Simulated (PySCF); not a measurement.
# Predicted spectroscopic data

PySCF 2.14 calculation with GFN2-xTB geometry and NMR shieldings at PBE0/pcSseg-1/GIAO; relativity neglected, equivalent nuclei averaged, one computed conformer, gas phase.

Referencing at the same level of theory: ¹H, ¹³C against TMS. Where no couplings were computed, multiplicities follow the n + 1 count of equivalent neighbours, and m marks all less simple cases (inequivalent or close neighbours, rings, F or P nearby). Shifts are as computed. Against solution values, carbons near 30 ppm lie about +3 ppm off and those near 130 ppm about +5 ppm; carbons on Cl a further +6 ppm. Of 1211 compounds with measured shifts, 218 miss one by over three times the rms of a fit or turn the order of signals round; such compounds aren't used in these exercises. Carbons bonded to Cl come out too deshielded. OH and NH positions are gas-phase values without hydrogen bonding to other molecules.

Compound 1 (C$_{2}$H$_{10}$OSi$_{3}$). ¹H NMR (500 MHz, computed): δ 4.78 (s, 3H), 4.08 (s, 3H), 3.04 (m, 1H), 2.47 (m, 1H), 1.30 (m, 1H), 0.99 (m, 1H). ¹³C{¹H} NMR (computed): δ 52.5, 8.1. Structure: SMILES [SiH3]O[C@]1([SiH3])C[SiH2]1.

Compound 2 (C$_{4}$H$_{10}$Si$_{2}$). ¹H NMR (500 MHz, computed): δ 5.62 (t, 1H), 4.80 (m, 2H), 3.98 (t, 3H), 2.12 (q, 2H), 1.88 (m, 2H). ¹³C{¹H} NMR (computed): δ 175.1, 130.3, 24.1, 21.3. Structure: `[SiH3]CC1=C[SiH2]C1`.

Compound 3 (C$_{6}$H$_{6}$ClN). ¹H NMR (500 MHz, computed): δ 7.52 (d, 1H), 7.30 (m, 1H), 6.84 (m, 1H), 6.81 (d, 1H), 3.93 (br s, 2H). ¹³C{¹H} NMR (computed): δ 148.3 (C), 135.7 (CH), 133.4 (CH), 126.5 (C), 122.1 (CH), 117.5 (CH). Structure: `Nc1ccccc1Cl`.

Timing: 3 timed runs behind this (PBE0/pcSseg-1 NMR shielding; inputs of 14 to 16 atoms) took 34 to 79 s of wall time each, on one thread of Arm Neoverse N1 or Intel Xeon at 2.5 GHz (where recorded). Some hosts were shared with other jobs, which can slow a run.
